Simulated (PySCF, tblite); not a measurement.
Isomers of C4H8N2SSi, one GFN2-xTB conformer each. Single-point energies are computed at PBE0/pcSseg-1 (PySCF, gas phase, no added dispersion term), electronic only.

**Question.** Rank them by PBE0/pcSseg-1 energy, lowest first (kJ/mol).
A. `[CH3:1][S:2][c:3]1[cH:4][n:5][cH:6][n:7]1[SiH3:8]` with C1–S2–C3–C4 0°
B. `[CH3:1][c:2]1[cH:3][n:4]([SiH2:5][SH:6])[cH:7][n:8]1` with C3–N4–Si5–S6 -47°, N4–Si5–S6–H -32°

**Answer.** B (0.0), A (129.6).

As drawn, the lower has an S–H bond, which the higher lacks. GFN2-xTB itself gives, in the same order: 0.0, 82.4. Both levels put the same isomer lowest.

**Question.** Which frontier levels, dipoles and rotational constants go with these structures?

**Answer.** 
```tsv
SMILES	HOMO (eV, PBE0/pcSseg-1)	LUMO (eV)	dipole (D)	A, B, C (MHz)
Cc1cn([SiH2]S)cn1	-6.69	-0.14	1.50	3290, 782.2, 669.7
CSc1cncn1[SiH3]	-5.88	-0.20	2.67	2041, 1303, 807.0
```

**Question.** What happens when harmonic zero-point energies from GFN2-xTB frequencies are added?

**Answer.** 
```tsv
SMILES	ZPE (kJ/mol)	electronic (kJ/mol)	with ZPE (kJ/mol)
Cc1cn([SiH2]S)cn1	294.3	0.0	0.0
CSc1cncn1[SiH3]	292.5	129.6	127.8
```

The zero-point energies span 1.8 kJ/mol. The order is unchanged.

Wall-clock times with 16 atoms in the input: PBE0/pcSseg-1 NMR shielding in PySCF (2 runs), 33 to 50 s each. They ran on one thread of Arm Neoverse V1 or Arm Neoverse V2. Each time covers all that its run computed. The hosts were shared with other jobs.
